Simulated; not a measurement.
The numbers below are computed, except where a source is named.
Spin polarisation of the 7p2 shell in Fl. Start: [Rn] 5f14 6d10 7s2 7p(up 1, down 1); electrons of 7p are moved from spin down to spin up, other shells keep equal spins. Code: a radial shooting solver on a logarithmic mesh with Libxc functionals. Model: non-relativistic Kohn-Sham, r2SCAN, spin-polarised, spherical densities, point nucleus; meta-GGA in the generalised Kohn-Sham scheme.

| moment (Bohr magnetons) | E - E(0) (eV) | e(7p up) (eV) | e(7p down) (eV) | 7s down minus up (eV) | 6d down minus up (eV) |
|---|---|---|---|---|---|
| 0 | 0.000 | -3.632 | -3.632 | 0.000 | 0.000 |
| 0.5 | -0.047 | -3.807 | -3.429 | 0.367 | 0.028 |
| 1 | -0.190 | -3.957 | -3.192 | 0.734 | 0.057 |
| 1.5 | -0.431 | -4.084 | -2.908 | 1.098 | 0.086 |
| 2 | -0.789 | -4.193 | -2.435 | 1.457 | 0.116 |

At moment 2 the spin-polarisation energy is -0.789 eV and the 7p exchange splitting 1.758 eV, that is 0.879 eV per Bohr magneton; E = -I m^2/4 would give I = 0.789 eV.

Time and hardware: 5 timed runs behind this took 0.32 to 0.34 s of wall time each (median 0.34 s), on one thread (processor not recorded).
